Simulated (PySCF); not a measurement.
Levels of Bh⁹⁶⁺ from EOM-EA-GCCSD

Reference: closed-shell Bh⁹⁷⁺, [Ne]; one electron is added. Calculated with PySCF 2.14, two-component X2C-1e with screened spin-orbit coupling, an uncontracted even-tempered set (16 s from 27 bohr⁻², ratio 2.6; 14 p from 35 bohr⁻², ratio 2.6; 6 d from 36 bohr⁻², ratio 2.8; 3 f from 710 bohr⁻², ratio 2.8); frozen 1s2; the 44 highest virtual spinors dropped; of the others 52 kept and the rest restored at second order. No Breit or QED terms. Binding energies in eV.

| level | Koopmans | second order | EOM-CCSD |
| --- | --- | --- | --- |
| 3s1/2 | 18002.9 | 18004.1 | 18004.1 |
| 3p1/2 | 17706.3 | 17707.7 | 17707.7 |
| 3p3/2 | 15317.8 | 15318.8 | 15318.8 |
| 3d3/2 | 15013.3 | 15014.2 | 15014.2 |
| 3d5/2 | 14555.6 | 14556.3 | 14556.3 |

Electric-dipole lines between these computed levels:

```csv
lower,upper,ΔE (eV),vacuum wavelength (nm)
3s1/2,3p1/2,296.37,4.183
3s1/2,3p3/2,2685.3,0.4617
3p1/2,3d3/2,2693.5,0.4603
3p3/2,3d3/2,304.58,4.071
3p3/2,3d5/2,762.54,1.626
```

For comparison, the ionisation energy of Bh⁹⁶⁺ is 18000 ± 400 eV (theoretical estimate listed by NIST; NIST Atomic Spectra Database, ionization energies).

Only part of the computed levels is shown.
